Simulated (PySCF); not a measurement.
# A parent and its derivatives

Computed, not measured: TDDFT wB97X-D/def2-SVPD, vertical, gas phase, core orbitals frozen in the response (PySCF). Geometries: PBE0-D3(BJ)/def2-SVP; one conformer of each isolated species. Triplets are in the Tamm–Dancoff approximation. Atoms past krypton carry core potentials; spin–orbit coupling is left out.

Parent: `[Cl][Ti]([Cl])([Cl])[Cl]`, with lowest singlet excitation energy 4.30 eV, mean static polarisability 92.4 au, lowest triplet energy 4.12 eV, LUMO energy -2.32 eV, S1–T1 gap 0.18 eV, HOMO–LUMO gap 9.26 eV. Its spectrum: 4.30 eV (f 0.000 summed over 3 states); 4.54 eV (f 0.063 summed over 3 states); 5.00 eV (f 0.000 summed over 4 states); 5.06 eV (f 0.000 summed over 2 states) [of 15 roots; the last level is left out, as the window may have cut its degenerate partner].

(1) How do these changes move the values? ligand (all four): Cl to NHMe (`C[NH][Ti]([NH]C)([NH]C)[NH]C`); ligand (all four): Cl to Me (`[CH3][Ti]([CH3])([CH3])[CH3]`); ligand (all four): Cl to NMe2 (`C[N](C)[Ti]([N](C)C)([N](C)C)[N](C)C`); ligand (all four): Cl to CCH (`C#[C][Ti]([C]#C)([C]#C)[C]#C`); ligand (all four): Cl to I (`[I][Ti]([I])([I])[I]`).

## Answers

(1) 

```json
{"change": "ligand (all four): Cl to NHMe", "SMILES": "C[NH][Ti]([NH]C)([NH]C)[NH]C", "Δ S1 (eV)": "-0.07", "Δ α (au)": "+36.0", "Δ T1 (eV)": "-0.11", "Δ LUMO (eV)": "+3.57", "Δ S1−T1 (eV)": "+0.04", "Δ gap (eV)": "-0.03"}
{"change": "ligand (all four): Cl to Me", "SMILES": "[CH3][Ti]([CH3])([CH3])[CH3]", "Δ S1 (eV)": "-0.50", "Δ α (au)": "+3.5", "Δ T1 (eV)": "-0.55", "Δ LUMO (eV)": "+2.73", "Δ S1−T1 (eV)": "+0.05", "Δ gap (eV)": "+0.64"}
{"change": "ligand (all four): Cl to NMe2", "SMILES": "C[N](C)[Ti]([N](C)C)([N](C)C)[N](C)C", "Δ S1 (eV)": "-0.31", "Δ α (au)": "+88.4", "Δ T1 (eV)": "-0.39", "Δ LUMO (eV)": "+3.68", "Δ S1−T1 (eV)": "+0.07", "Δ gap (eV)": "-0.32"}
{"change": "ligand (all four): Cl to CCH", "SMILES": "C#[C][Ti]([C]#C)([C]#C)[C]#C", "Δ S1 (eV)": "-0.58", "Δ α (au)": "+48.3", "Δ T1 (eV)": "-0.74", "Δ LUMO (eV)": "+0.64", "Δ S1−T1 (eV)": "+0.17", "Δ gap (eV)": "-1.00"}
{"change": "ligand (all four): Cl to I", "SMILES": "[I][Ti]([I])([I])[I]", "Δ S1 (eV)": "-1.46", "Δ α (au)": "+99.4", "Δ T1 (eV)": "-1.46", "Δ LUMO (eV)": "+0.17", "Δ S1−T1 (eV)": "0.00", "Δ gap (eV)": "-2.02"}
```

S1 falls most with ligand (all four): Cl to I (-1.46 eV); all changes lower it. S1 is simply the lowest singlet of each species and needn't be the same kind of state throughout. Over these 5 changes the shifts of S1 and of the HOMO–LUMO gap correlate with r = 0.80.

Timing: 6 timed runs behind this (TDDFT wB97X-D/def2-SVPD; inputs of 5 to 37 atoms) took 17 s to 7.1 min of wall time each (median 4.7 min), on 1 to 2 threads of various Arm Neoverse and Intel Xeon processors (where recorded). Some hosts were shared, so the times are rough.
